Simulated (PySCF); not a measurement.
# `C[NH][Ti]([NH]C)([NH]C)[NH]C`, C₄H₁₆N₄Ti

Geometry:
```tsv
atom	x (Å)	y (Å)	z (Å)
Ti1	-0.122	-0.029	-0.072
N2	-0.176	-0.093	1.793
C3	0.609	0.885	2.513
H4	-0.235	-0.960	2.339
H5	1.621	0.521	2.774
H6	0.714	1.782	1.885
H7	0.122	1.186	3.457
N8	1.615	0.064	-0.766
C9	2.546	-0.945	-0.311
H10	2.115	0.943	-0.942
H11	3.100	-0.645	0.599
H12	1.984	-1.865	-0.090
H13	3.298	-1.183	-1.083
N14	-0.986	1.488	-0.731
C15	-2.048	2.180	-0.037
H16	-1.154	1.537	-1.744
H17	-3.050	1.777	-0.276
H18	-1.888	2.083	1.043
H19	-2.062	3.255	-0.286
N20	-0.963	-1.603	-0.633
C21	-0.817	-2.054	-2.000
H22	-1.925	-1.786	-0.317
H23	-1.546	-1.586	-2.689
H24	0.195	-1.805	-2.345
H25	-0.947	-3.147	-2.082
```

Theory: PySCF, GIAO PBE/def2-SVP (def2-TZVP on Ti) magnetisability, rotational g tensor and spin-rotation constants, non-relativistic, gas phase. Geometry: GFN2-xTB.

(1) How diamagnetic is it, and how anisotropic?

(2) Split it along the inertial axes a, b, c into diamagnetic and paramagnetic parts about the centre of mass, with the quadrupole moment.

(3) And the rotational g tensor?

Results:

(1) Isotropic -922 × 10⁻³⁰ J/T², or -55.5 × 10⁻⁶ cm³/mol; principal values -1046, -1021, -698 × 10⁻³⁰ J/T², anisotropy 336 × 10⁻³⁰ J/T² (root of half the summed squared differences of the principal values). The susceptibility is in cgs units.

(2) 
| axis | χ (10⁻⁶ cm³/mol) | diamagnetic (10⁻⁶ cm³/mol) | paramagnetic (10⁻⁶ cm³/mol) | summed x² of all electrons (Å²) | quadrupole Θ (D Å) |
| --- | --- | --- | --- | --- | --- |
| a | -61.2 | -1156.8 | 1095.6 | 225.6 | -4.70 |
| b | -62.9 | -1305.5 | 1242.6 | 190.6 | +4.73 |
| c | -42.4 | -1765.9 | 1723.5 | 82.1 | -0.03 |

Anisotropies 2χaa − χbb − χcc = -17.1 and 2χbb − χaa − χcc = -22.3 × 10⁻⁶ cm³/mol. Θ is traceless in Buckingham's convention.

(3) 
```
axis  rotational constant (GHz)        g  nuclear part  electronic part
   a                     1.2511  -0.0315        0.6124          -0.6440
   b                     1.0916  -0.0295        0.6078          -0.6372
   c                     0.7902  -0.0279        0.6119          -0.6398
```
Asymmetric top; isotopes 12C, 1H, 14N, 48Ti; no vibrational averaging.

Time and hardware: the PySCF run behind this (25 atoms in its input) needed 5 min (wall time) on one thread of Intel Xeon at 2.5 GHz, with a peak memory of 1.4 GiB. The host was shared, so the time is rough.
